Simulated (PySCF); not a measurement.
PySCF job for C5H5Cl, SMILES C(/C=C=C)=C\Cl, PBE/def2-TZVP. Coordinates come from a PBE0-D3(BJ)/def2-SVP optimisation. The structure was generated by enumeration; whether it is a known compound was not checked. This is the planar s-cis conformer (Cs); other conformers were not sampled.

```python
import numpy as np
from pyscf import gto, scf, dft, lo
from pyscf.data import radii
from pyscf.prop.polarizability import rks as pol

mol = gto.M(
    atom='''
    C    -0.91676190   -3.08305919   -0.00000000
    C     0.06676872   -2.22425769    0.00000000
    C     1.05492708   -1.35256317    0.00000000
    C     0.92918305    0.10638428   -0.00000000
    C    -0.23064420    0.77536754    0.00000000
    Cl   -0.32145778    2.49307111   -0.00000000
    H    -1.34520650   -3.45987753    0.93625481
    H    -1.34520650   -3.45987753   -0.93625481
    H     2.07705947   -1.74970578    0.00000000
    H     1.86208121    0.67663395    0.00000000
    H    -1.20478185    0.27938738   -0.00000000
    ''',
    basis='def2-TZVP',
    charge=0,
    spin=0,
    symmetry=True,
    max_memory=1600,
    verbose=4,
)
mf = dft.RKS(mol, xc='pbe').density_fit(auxbasis='def2-universal-jkfit')
mf.grids.level = 3
mf.conv_tol = 1e-10
mf.max_cycle = 100
mf.kernel()
mf.analyze()

# [left out here: the lines that compute and print the populations, bond orders, multipoles, ESP charges and polarizability]
```

Log of the run:

```
[...]
MO #185 (A' #123), energy= 3.4349541773968 occ= 0
MO #186 (A' #124), energy= 3.50144611721508 occ= 0
MO #187 (A" #63), energy= 3.53487326664496 occ= 0
MO #188 (A' #125), energy= 3.59864288141284 occ= 0
MO #189 (A' #126), energy= 3.6297123821792 occ= 0
MO #190 (A' #127), energy= 3.6772932505348 occ= 0
MO #191 (A" #64), energy= 3.70616000242866 occ= 0
MO #192 (A" #65), energy= 3.7992675439539 occ= 0
MO #193 (A' #128), energy= 3.83590056459894 occ= 0
MO #194 (A' #129), energy= 3.85478230508392 occ= 0
MO #195 (A' #130), energy= 3.93530118812673 occ= 0
MO #196 (A" #66), energy= 3.98375263703942 occ= 0
MO #197 (A' #131), energy= 4.02968555869086 occ= 0
MO #198 (A' #132), energy= 4.10762578083046 occ= 0
MO #199 (A' #133), energy= 4.15368490478184 occ= 0
MO #200 (A" #67), energy= 4.17482213389771 occ= 0
MO #201 (A" #68), energy= 4.24769924307107 occ= 0
MO #202 (A' #134), energy= 4.40229116880285 occ= 0
MO #203 (A" #69), energy= 4.41271207371339 occ= 0
MO #204 (A' #135), energy= 4.43951913596432 occ= 0
MO #205 (A' #136), energy= 4.52683061445905 occ= 0
MO #206 (A' #137), energy= 4.63896169036114 occ= 0
MO #207 (A' #138), energy= 4.67850271722753 occ= 0
MO #208 (A' #139), energy= 4.76943698117937 occ= 0
MO #209 (A' #140), energy= 4.81917188994431 occ= 0
MO #210 (A" #70), energy= 4.85232154950075 occ= 0
MO #211 (A' #141), energy= 5.01905226641746 occ= 0
MO #212 (A' #142), energy= 5.1513424082091 occ= 0
MO #213 (A' #143), energy= 5.27323095823892 occ= 0
MO #214 (A" #71), energy= 10.5309409077876 occ= 0
MO #215 (A' #144), energy= 10.5805747430753 occ= 0
MO #216 (A' #145), energy= 11.0736657242361 occ= 0
MO #217 (A' #146), energy= 21.8405821515208 occ= 0
MO #218 (A' #147), energy= 22.1980485120733 occ= 0
MO #219 (A' #148), energy= 22.3512004474189 occ= 0
MO #220 (A' #149), energy= 22.4052176569897 occ= 0
MO #221 (A' #150), energy= 23.1916050713496 occ= 0
MO #222 (A' #151), energy= 25.331714621503 occ= 0
 ** Mulliken pop on meta-lowdin orthogonal AOs  **
 ** Mulliken pop  **
pop of  0 C 1s            1.99985
pop of  0 C 2s            1.00798
pop of  0 C 3s            0.00412
pop of  0 C 4s            0.00096
pop of  0 C 5s            0.00011
pop of  0 C 2px           1.07272
pop of  0 C 2py           1.07715
pop of  0 C 2pz           1.11738
pop of  0 C 3px           0.00463
pop of  0 C 3py           0.00421
pop of  0 C 3pz           0.00363
pop of  0 C 4px           0.00125
pop of  0 C 4py           0.00114
pop of  0 C 4pz           0.00024
pop of  0 C 3dxy          0.00258
pop of  0 C 3dyz          0.00026
pop of  0 C 3dz^2         0.00181
pop of  0 C 3dxz          0.00039
pop of  0 C 3dx2-y2       0.00041
pop of  0 C 4dxy          0.00004
pop of  0 C 4dyz          0.00012
pop of  0 C 4dz^2         0.00001
pop of  0 C 4dxz          0.00014
pop of  0 C 4dx2-y2       0.00018
pop of  0 C 4f-3          0.00042
pop of  0 C 4f-2          0.00061
pop of  0 C 4f-1          0.00051
pop of  0 C 4f+0          0.00008
pop of  0 C 4f+1          0.00064
pop of  0 C 4f+2          0.00001
pop of  0 C 4f+3          0.00027
pop of  1 C 1s            1.99985
pop of  1 C 2s            0.96328
pop of  1 C 3s            0.00572
pop of  1 C 4s            0.00068
pop of  1 C 5s            0.00019
pop of  1 C 2px           1.01699
pop of  1 C 2py           1.00786
pop of  1 C 2pz           0.94908
pop of  1 C 3px           0.00440
pop of  1 C 3py           0.00386
pop of  1 C 3pz           0.00356
pop of  1 C 4px           0.00070
pop of  1 C 4py           0.00073
pop of  1 C 4pz           0.00011
pop of  1 C 3dxy          0.00193
pop of  1 C 3dyz          0.00022
pop of  1 C 3dz^2         0.00078
pop of  1 C 3dxz          0.00039
pop of  1 C 3dx2-y2       0.00048
pop of  1 C 4dxy          0.00007
pop of  1 C 4dyz          0.00018
pop of  1 C 4dz^2         0.00002
pop of  1 C 4dxz          0.00021
pop of  1 C 4dx2-y2       0.00037
pop of  1 C 4f-3          0.00141
pop of  1 C 4f-2          0.00028
pop of  1 C 4f-1          0.00055
pop of  1 C 4f+0          0.00017
pop of  1 C 4f+1          0.00068
pop of  1 C 4f+2          0.00002
pop of  1 C 4f+3          0.00091
pop of  2 C 1s            1.99985
pop of  2 C 2s            0.96135
pop of  2 C 3s            0.00413
pop of  2 C 4s            0.00087
pop of  2 C 5s            0.00013
pop of  2 C 2px           1.08959
pop of  2 C 2py           1.01559
pop of  2 C 2pz           1.07306
pop of  2 C 3px           0.00454
pop of  2 C 3py           0.00482
pop of  2 C 3pz           0.00173
pop of  2 C 4px           0.00133
pop of  2 C 4py           0.00107
pop of  2 C 4pz           0.00013
pop of  2 C 3dxy          0.00147
pop of  2 C 3dyz          0.00094
pop of  2 C 3dz^2         0.00209
pop of  2 C 3dxz          0.00018
pop of  2 C 3dx2-y2       0.00082
pop of  2 C 4dxy          0.00048
pop of  2 C 4dyz          0.00003
pop of  2 C 4dz^2         0.00005
pop of  2 C 4dxz          0.00015
pop of  2 C 4dx2-y2       0.00027
pop of  2 C 4f-3          0.00080
pop of  2 C 4f-2          0.00001
pop of  2 C 4f-1          0.00052
pop of  2 C 4f+0          0.00034
pop of  2 C 4f+1          0.00055
pop of  2 C 4f+2          0.00002
pop of  2 C 4f+3          0.00035
pop of  3 C 1s            1.99985
pop of  3 C 2s            0.98292
pop of  3 C 3s            0.00413
pop of  3 C 4s            0.00054
pop of  3 C 5s            0.00008
pop of  3 C 2px           1.08225
pop of  3 C 2py           1.01333
pop of  3 C 2pz           1.02016
pop of  3 C 3px           0.00486
pop of  3 C 3py           0.00495
pop of  3 C 3pz           0.00153
pop of  3 C 4px           0.00089
pop of  3 C 4py           0.00080
pop of  3 C 4pz           0.00008
pop of  3 C 3dxy          0.00106
pop of  3 C 3dyz          0.00077
pop of  3 C 3dz^2         0.00210
pop of  3 C 3dxz          0.00028
pop of  3 C 3dx2-y2       0.00127
pop of  3 C 4dxy          0.00060
pop of  3 C 4dyz          0.00001
pop of  3 C 4dz^2         0.00010
pop of  3 C 4dxz          0.00011
pop of  3 C 4dx2-y2       0.00039
pop of  3 C 4f-3          0.00107
pop of  3 C 4f-2          0.00001
pop of  3 C 4f-1          0.00047
pop of  3 C 4f+0          0.00031
pop of  3 C 4f+1          0.00054
pop of  3 C 4f+2          0.00005
pop of  3 C 4f+3          0.00015
pop of  4 C 1s            1.99986
pop of  4 C 2s            1.02241
pop of  4 C 3s            0.00501
pop of  4 C 4s            0.00086
pop of  4 C 5s            0.00007
pop of  4 C 2px           1.12097
pop of  4 C 2py           0.88084
pop of  4 C 2pz           1.06816
pop of  4 C 3px           0.00467
pop of  4 C 3py           0.00623
pop of  4 C 3pz           0.00173
pop of  4 C 4px           0.00102
pop of  4 C 4py           0.00099
pop of  4 C 4pz           0.00013
pop of  4 C 3dxy          0.00207
pop of  4 C 3dyz          0.00195
pop of  4 C 3dz^2         0.00272
pop of  4 C 3dxz          0.00044
pop of  4 C 3dx2-y2       0.00221
pop of  4 C 4dxy          0.00026
pop of  4 C 4dyz          0.00013
pop of  4 C 4dz^2         0.00009
pop of  4 C 4dxz          0.00005
pop of  4 C 4dx2-y2       0.00043
pop of  4 C 4f-3          0.00142
pop of  4 C 4f-2          0.00002
pop of  4 C 4f-1          0.00069
pop of  4 C 4f+0          0.00052
pop of  4 C 4f+1          0.00074
pop of  4 C 4f+2          0.00006
pop of  4 C 4f+3          0.00019
pop of  5 Cl 1s           1.99999
pop of  5 Cl 2s           1.99963
pop of  5 Cl 3s           1.85791
pop of  5 Cl 4s           0.00346
pop of  5 Cl 5s           0.00022
pop of  5 Cl 2px          1.99990
pop of  5 Cl 2py          1.99986
pop of  5 Cl 2pz          1.99990
pop of  5 Cl 3px          1.97040
pop of  5 Cl 3py          1.25585
pop of  5 Cl 3pz          1.90254
pop of  5 Cl 4px          0.00265
pop of  5 Cl 4py          0.00543
pop of  5 Cl 4pz          0.00135
pop of  5 Cl 5px          0.00013
pop of  5 Cl 5py          0.00036
pop of  5 Cl 5pz          0.00017
pop of  5 Cl 6px          0.00017
pop of  5 Cl 6py          0.00006
pop of  5 Cl 6pz          0.00003
pop of  5 Cl 3dxy         0.00230
pop of  5 Cl 3dyz         0.00689
pop of  5 Cl 3dz^2        0.00239
pop of  5 Cl 3dxz         0.00015
pop of  5 Cl 3dx2-y2      0.00688
pop of  5 Cl 4dxy         0.00040
pop of  5 Cl 4dyz         0.00004
pop of  5 Cl 4dz^2        0.00001
pop of  5 Cl 4dxz         0.00001
pop of  5 Cl 4dx2-y2      0.00006
pop of  5 Cl 4f-3         0.00039
pop of  5 Cl 4f-2         0.00001
pop of  5 Cl 4f-1         0.00024
pop of  5 Cl 4f+0         0.00010
pop of  5 Cl 4f+1         0.00001
pop of  5 Cl 4f+2         0.00016
pop of  5 Cl 4f+3         0.00019
pop of  6 H 1s            0.84423
pop of  6 H 2s            0.00540
pop of  6 H 3s            0.00288
pop of  6 H 2px           0.00023
pop of  6 H 2py           0.00024
pop of  6 H 2pz           0.00054
pop of  7 H 1s            0.84423
pop of  7 H 2s            0.00540
pop of  7 H 3s            0.00288
pop of  7 H 2px           0.00023
pop of  7 H 2py           0.00024
pop of  7 H 2pz           0.00054
pop of  8 H 1s            0.84512
pop of  8 H 2s            0.00524
pop of  8 H 3s            0.00286
pop of  8 H 2px           0.00055
pop of  8 H 2py           0.00024
pop of  8 H 2pz           0.00028
pop of  9 H 1s            0.85865
pop of  9 H 2s            0.00538
pop of  9 H 3s            0.00284
pop of  9 H 2px           0.00049
pop of  9 H 2py           0.00028
pop of  9 H 2pz           0.00022
pop of  10 H 1s           0.85126
pop of  10 H 2s           0.00559
pop of  10 H 3s           0.00318
pop of  10 H 2px          0.00067
pop of  10 H 2py          0.00030
pop of  10 H 2pz          0.00018
 [note: PySCF takes these on meta-Lowdin orbitals]
 ** Mulliken atomic charges  **
charge of    0C =     -0.30384
charge of    1C =      0.03431
charge of    2C =     -0.16725
charge of    3C =     -0.12567
charge of    4C =     -0.12693
charge of    5Cl =     -0.02024
charge of    6H =      0.14648
charge of    7H =      0.14648
charge of    8H =      0.14571
charge of    9H =      0.13213
charge of   10H =      0.13882
Dipole moment(X, Y, Z, Debye):  0.07593, -1.42890, -0.00000
Mulliken charges [-0.2805  0.0447 -0.1854 -0.1201 -0.0369 -0.0829  0.1421  0.1421  0.1246
  0.1119  0.1402] spin [0. 0. 0. 0. 0. 0. 0. 0. 0. 0. 0.]
lowdin charges [-0.2107 -0.0691 -0.1702 -0.202  -0.4634  0.3827  0.142   0.142   0.1652
  0.1503  0.1332] spin [0. 0. 0. 0. 0. 0. 0. 0. 0. 0. 0.]
meta_lowdin charges [-0.3038  0.0343 -0.1673 -0.1257 -0.1269 -0.0202  0.1465  0.1465  0.1457
  0.1321  0.1388] spin [0. 0. 0. 0. 0. 0. 0. 0. 0. 0. 0.]
IAO charges [-0.3629  0.0402 -0.2019 -0.161  -0.1761  0.0031  0.1752  0.1752  0.1762
  0.1631  0.1688] spin [0. 0. 0. 0. 0. 0. 0. 0. 0. 0. 0.]
bond order C1-C2: Mayer 1.959, Wiberg (Lowdin) 2.194
bond order C1-C3: Mayer 0.052, Wiberg (Lowdin) 0.322
bond order C2-C3: Mayer 1.873, Wiberg (Lowdin) 1.946
bond order C2-C4: Mayer -0.006, Wiberg (Lowdin) 0.237
bond order C3-C4: Mayer 1.066, Wiberg (Lowdin) 1.299
bond order C3-C5: Mayer 0.029, Wiberg (Lowdin) 0.235
bond order C4-C5: Mayer 1.823, Wiberg (Lowdin) 2.014
bond order C4-Cl6: Mayer 0.097, Wiberg (Lowdin) 0.239
bond order C5-Cl6: Mayer 1.100, Wiberg (Lowdin) 1.770
bond order C1-H7: Mayer 0.920, Wiberg (Lowdin) 0.862
bond order C2-H7: Mayer 0.004, Wiberg (Lowdin) 0.130
bond order C1-H8: Mayer 0.920, Wiberg (Lowdin) 0.862
bond order C2-H8: Mayer 0.004, Wiberg (Lowdin) 0.130
bond order C2-H9: Mayer -0.001, Wiberg (Lowdin) 0.127
bond order C3-H9: Mayer 0.931, Wiberg (Lowdin) 0.791
bond order C4-H10: Mayer 0.939, Wiberg (Lowdin) 0.814
bond order C5-H10: Mayer -0.000, Wiberg (Lowdin) 0.115
bond order C4-H11: Mayer 0.016, Wiberg (Lowdin) 0.110
bond order C5-H11: Mayer 0.917, Wiberg (Lowdin) 0.861
dipole / D [ 0.0759 -1.4289  0.    ] traceless quadrupole (Buckingham) / D A [[ 4.4701  3.4955 -0.    ]
 [ 3.4955 -1.1789 -0.    ]
 [-0.     -0.     -3.2912]]
ESP charges [-0.623   0.2531 -0.4001  0.0916 -0.2815 -0.0547  0.2416  0.2416  0.1936
  0.1109  0.2269]
Isotropic polarizability 81.3206530685
Polarizability anisotropy 71.371344777
 [note: both in bohr^3. PySCF forms this anisotropy from the diagonal elements only; the xy element is 10.15 bohr^3 in this frame, so the rotation-invariant anisotropy is larger]
```

Self-consistency was reached.
